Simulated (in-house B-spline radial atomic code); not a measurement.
Orbital energies and mean radii along the 81-electron series, configuration [Xe] 4f14 5d10 6s2 6p1. The effective charge is n√(-2ε), a non-relativistic measure. Computed with an all-electron radial atomic-structure program (B-spline basis): Dirac-Hartree-Fock, average of the configuration, finite nuclei.

```tsv
ion	Z	energy of 4f7/2 (Eh)	mean radius of 4f7/2 (bohr)	energy of 6p3/2 (Eh)	mean radius of 6p3/2 (bohr)	energy of 6p1/2 (Eh)	mean radius of 6p1/2 (bohr)	effective charge of 4f7/2
Th9+	90	-17.277	0.37184	-4.4906	1.6777	-4.8948	1.5475	23.513
Pa10+	91	-19.017	0.36373	-5.1624	1.6047	-5.6262	1.4797	24.669
U11+	92	-20.825	0.356	-5.8684	1.5393	-6.3966	1.4187	25.815
Np12+	93	-22.701	0.34862	-6.6081	1.4803	-7.2056	1.3633	26.953
Pu13+	94	-24.644	0.34157	-7.3812	1.4265	-8.0532	1.3127	28.082
Am14+	95	-26.653	0.33482	-8.1872	1.3773	-8.9392	1.2661	29.204
```

(1) How does the screening of 4f7/2 change?

Results:

(1) Z less the effective charge goes from 66.49 at Z = 90 to 65.80 at Z = 95; as the effective charge is taken from the energy by the non-relativistic formula, relativistic binding enters this too.

Timing: 6 timed runs behind this took 1.3 to 2.2 s of wall time each (median 1.6 s), on one thread (processor not recorded).
